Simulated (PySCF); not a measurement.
1,1-difluoro-1-methoxyethane (C₃H₆F₂O), SMILES COC(F)(C)F. Atoms are numbered in the order given.

```xyz
12

C      1.6912    -0.9829     0.1961
O      0.9149     0.1352     0.5482
C     -0.3169     0.2409    -0.0206
C     -1.3022    -0.8459     0.3323
F     -0.7928     1.4318     0.3747
F     -0.1911     0.3009    -1.3771
H      1.2947    -1.9173     0.6308
H      1.7648    -1.0940    -0.8975
H      2.6949    -0.8096     0.6035
H     -2.2735    -0.6103    -0.1209
H     -1.4121    -0.8983     1.4232
H     -0.9658    -1.8185    -0.0488
```

Geometry: PBE0-D3(BJ)/def2-SVP. The values are those of a single conformer.

Computed with PBE/def2-TZVP (PySCF).

Atomic charges (e):

| atom | IAO | Löwdin | meta-Löwdin |
|---|---|---|---|
| C1 | -0.23 | -0.36 | -0.15 |
| O2 | -0.35 | (withheld) | -0.34 |
| C3 | 0.71 | -0.74 | 0.68 |
| C4 | -0.49 | -0.28 | -0.40 |
| F5 | -0.28 | 0.21 | -0.27 |
| F6 | -0.31 | 0.17 | -0.30 |
| H7 | 0.13 | (withheld) | 0.10 |
| H8 | 0.14 | (withheld) | 0.12 |
| H9 | 0.17 | (withheld) | 0.14 |
| H10 | 0.17 | (withheld) | 0.14 |
| H11 | 0.17 | (withheld) | 0.14 |
| H12 | 0.16 | (withheld) | 0.13 |

Q: Complete the blanks. (The exact figures need the calculation; the answer reports its results.)

A: 
- O2, Löwdin: 0.24
- H7, Löwdin: 0.11
- H8, Löwdin: 0.11
- H9, Löwdin: 0.12
- H10, Löwdin: 0.14
- H11, Löwdin: 0.14
- H12, Löwdin: 0.13

Computed Mayer and Wiberg (Löwdin basis) orders of the bonds:
```csv
bond,Mayer,Wiberg
C1–O2,0.97,1.48
O2–C3,1.17,1.60
C3–C4,1.00,1.24
C3–F5,1.18,1.75
C3–F6,1.12,1.68
C1–H7,0.96,0.93
C1–H8,0.96,0.93
C1–H9,0.97,0.93
C4–H10,0.96,0.89
C4–H11,0.96,0.89
C4–H12,0.95,0.89
```
